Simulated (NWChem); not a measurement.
```csv
,SMILES,formula,geometry optimised at
A,C=C[Si@@H](C)F,C3H7FSi,PBE0/def2-SVP
B,N[SiH]1COC1,C2H7NOSi,PBE0/def2-SVP
C,C=C[SiH](F)Cl,C2H4ClFSi,PBE0/def2-SVP
D,C#CCC(=C)F,C5H5F,PBE0/def2-SVP
```

Question: Rank by dipole moment, lowest first, as NWChem gives it at CAM-B3LYP/6-31G*. Flexible species stand in one conformer each, which need not be the lowest.

Answer: D (1.32 D), A (1.76 D), C (2.78 D), B (3.24 D)
